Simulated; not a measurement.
A geometry optimisation was started from the structure below. Ge(Me)4 (intended: SMILES [CH3][Ge]([CH3])([CH3])[CH3]), torsions set: C1-Ge2-C3-H9 = 180 deg, C1-Ge2-C4-H12 = 120 deg.

```xyz
17

C     -0.2053    -1.0613    -1.6663
Ge     0.0018     0.0003     0.0005
C     -0.0773     1.9403    -0.4340
C     -1.4705    -0.4526     1.2594
C      1.7515    -0.4274     0.8402
H     -1.1532    -0.8399    -2.1502
H     -0.1757    -2.1270    -1.4510
H      0.5936    -0.8346    -2.3668
H      0.0340     2.5434     0.4649
H     -1.0303     2.1932    -0.8941
H      0.7176     2.2148    -1.1252
H     -1.0682    -0.8519     2.1866
H     -2.0581     0.4284     1.4970
H     -2.1345    -1.1972     0.8296
H      1.8419    -1.4939     1.0211
H      2.5726    -0.1241     0.1976
H      1.8600     0.0890     1.7905
```
Charge 0, spin multiplicity 1.

What does the optimisation end at, by PBE0/def2-TZVP, restricted?

After 23 energy evaluations the energy has fallen by 1.61 kcal/mol and the intended bonds are there. The end point (Td): minimum. The set torsions now read -180, 60°.

Final geometry:
```xyz
17

C     -0.1462    -1.1109    -1.6089
Ge     0.0000    -0.0001     0.0000
C     -0.1330     1.8917    -0.4977
C     -1.4488    -0.4529     1.2409
C      1.7284    -0.3280     0.8655
H     -1.1020    -0.9415    -2.1090
H     -0.0774    -2.1703    -1.3536
H      0.6542    -0.8768    -2.3138
H     -0.0507     2.5294     0.3848
H     -1.0912     2.0972    -0.9794
H      0.6639     2.1652    -1.1923
H     -1.3919    -1.5031     1.5341
H     -1.3883     0.1574     2.1443
H     -2.4222    -0.2804     0.7772
H      1.8247    -1.3780     1.1489
H      2.5509    -0.0793     0.1918
H      1.8297     0.2798     1.7670
```

Bonds are judged by distance (1.2 times the sum of covalent radii, 1.32 for bridging hydrogen, 1.5 where pieces are held stiffly; atoms across a flat four-ring of two O, N, S or halogen bridges, and doubly bridged s-block atoms, are not joined).
